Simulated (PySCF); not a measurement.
Isomers of C3H11NOSi2.

All values: CAM-B3LYP/def2-SVPD (PySCF) at GFN2-xTB geometries, gas phase, one conformer each. Core orbitals are frozen in the response; Δα² is half the sum of the squared differences of the principal polarisabilities.

Question: Rank by dipole moment, highest first.
A. `[CH3:1][C:2](=[O:3])[Si@:4]([CH3:5])([NH2:6])[SiH3:7]` with C1–C2–Si4–C5 -33°, C2–Si4–N6–H -171° and -31°
B. `[CH2:1]=[CH:2][CH2:3][NH:4][SiH2:5][O:6][SiH3:7]` with C1–C2–C3–N4 -120°, C2–C3–N4–Si5 -84°, C3–N4–Si5–O6 179°, N4–Si5–O6–Si7 60°
C. `[OH:1][Si@@H:2]1[CH2:3][SiH2:4][CH2:5][CH2:6][NH:7]1` with H–O1–Si2–C3 59°, O1–Si2–C3–Si4 -162°, Si2–C3–Si4–C5 47°, C3–Si4–C5–C6 -57°, Si4–C5–C6–N7 63°

Answer: A (2.40 D), C (1.76 D), B (1.02 D).

Question: Rank by HOMO–LUMO gap, highest first.
A. `[SiH3:1][O:2][SiH2:3][NH:4][CH:5]1[CH2:6][CH2:7]1` with Si1–O2–Si3–N4 53°, O2–Si3–N4–C5 45°, Si3–N4–C5–C6 117°
B. `[OH:1][Si@@H:2]1[CH2:3][SiH2:4][CH2:5][CH2:6][NH:7]1` with H–O1–Si2–C3 59°, O1–Si2–C3–Si4 -162°, Si2–C3–Si4–C5 47°, C3–Si4–C5–C6 -57°, Si4–C5–C6–N7 63°
C. `[CH3:1][C:2](=[O:3])[Si@:4]([CH3:5])([NH2:6])[SiH3:7]` with C1–C2–Si4–C5 -33°, C2–Si4–N6–H -171° and -31°

Answer: B (9.25 eV), A (8.79 eV), C (7.98 eV).

Question: Rank by mean static polarisability, highest first.
A. `[OH:1][Si@@H:2]1[CH2:3][SiH2:4][CH2:5][CH2:6][NH:7]1` with H–O1–Si2–C3 59°, O1–Si2–C3–Si4 -162°, Si2–C3–Si4–C5 47°, C3–Si4–C5–C6 -57°, Si4–C5–C6–N7 63°
B. `[CH3:1][C:2](=[O:3])[Si@:4]([CH3:5])([NH2:6])[SiH3:7]` with C1–C2–Si4–C5 -33°, C2–Si4–N6–H -171° and -31°
C. `[CH2:1]=[CH:2][CH2:3][NH:4][SiH2:5][O:6][SiH3:7]` with C1–C2–C3–N4 -120°, C2–C3–N4–Si5 -84°, C3–N4–Si5–O6 179°, N4–Si5–O6–Si7 60°

Answer: B (15.39 Å³), C (14.56 Å³), A (13.90 Å³).

All values together:

```csv
SMILES,μ (D),HOMO (eV),LUMO (eV),α (Å³),Δα (Å³)
CC(=O)[Si@](C)(N)[SiH3],2.40,-8.03,-0.05,15.39,1.73
C=CCN[SiH2]O[SiH3],1.02,-8.30,0.91,14.56,5.12
O[Si@@H]1C[SiH2]CCN1,1.76,-8.25,1.00,13.90,2.73
[SiH3]O[SiH2]NC1CC1,1.15,-7.76,1.03,13.97,2.73
```

Conformers: `[CH3:1][C:2](=[O:3])[Si@:4]([CH3:5])([NH2:6])[SiH3:7]` with C1–C2–Si4–C5 -33°, C2–Si4–N6–H -171° and -31°; `[CH2:1]=[CH:2][CH2:3][NH:4][SiH2:5][O:6][SiH3:7]` with C1–C2–C3–N4 -120°, C2–C3–N4–Si5 -84°, C3–N4–Si5–O6 179°, N4–Si5–O6–Si7 60°; `[OH:1][Si@@H:2]1[CH2:3][SiH2:4][CH2:5][CH2:6][NH:7]1` with H–O1–Si2–C3 59°, O1–Si2–C3–Si4 -162°, Si2–C3–Si4–C5 47°, C3–Si4–C5–C6 -57°, Si4–C5–C6–N7 63°; `[SiH3:1][O:2][SiH2:3][NH:4][CH:5]1[CH2:6][CH2:7]1` with Si1–O2–Si3–N4 53°, O2–Si3–N4–C5 45°, Si3–N4–C5–C6 117°.

Time and hardware: 4 timed runs behind this (TDDFT CAM-B3LYP/def2-SVPD; inputs of 18 atoms) took 71 s to 2 min of wall time each, on one thread of Arm Neoverse N1 or Arm Neoverse V1. The hosts were shared, so the times are rough.
